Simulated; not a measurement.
Compare A (`C=C[SiH](Cl)C=C`) with its isomer B (`C#C[Si](C)(C)Cl`).

Isolated molecules relaxed with PBE0-D4/def2-TZVP; ΔE leaves out vibrations. CCSD(T)/CBS adds triple-zeta CCSD(T) − MP2 to the extrapolated MP2 energy (def2 sets, frozen cores). DFT in def2-TZVPP. B3LYP here is the variant with VWN-RPA as its local correlation; programs differ in this. Each species was taken in one conformer, which may not be the lowest.

Question: Which isomer does CCSD(T)/CBS put lower? Give the gap. (Estimate.)

Answer: The calculation gave: B, by 48.2 kJ/mol.

Question: Give E(B) − E(A) in kJ/mol with ωB97M-V, MP2/def2-TZVPP, B2PLYP, CCSD/def2-TZVPP, B3LYP-D4, PBE-D4, HF/def2-TZVPP. (Best estimate.)

Answer: The calculation gave: ωB97M-V -47.9, MP2/def2-TZVPP -64.9, B2PLYP -49.2, CCSD/def2-TZVPP -47.1, B3LYP-D4 -38.2, PBE-D4 -38.9, HF/def2-TZVPP -36.1. None reverses the order clearly.

Largest T1 diagnostic: 0.011.

In def2-TZVPP, CCSD(T) changes the Hartree–Fock value by −11.0 kJ/mol (the triples alone add −0.0 kJ/mol) and MP2 changes it by −28.8 kJ/mol.

Wall times of runs on species here (13 atoms): B3LYP-D4/def2-TZVPP single point (2 runs), 2.5 to 2.9 s each; PBE0-D4/def2-TZVP relaxation (2 runs), 12 to 17 s each. They ran on one NVIDIA H100 GPU, with 2 threads of AMD EPYC 7R13. The hosts and some GPUs were shared, so the times are rough. The program was a development build.
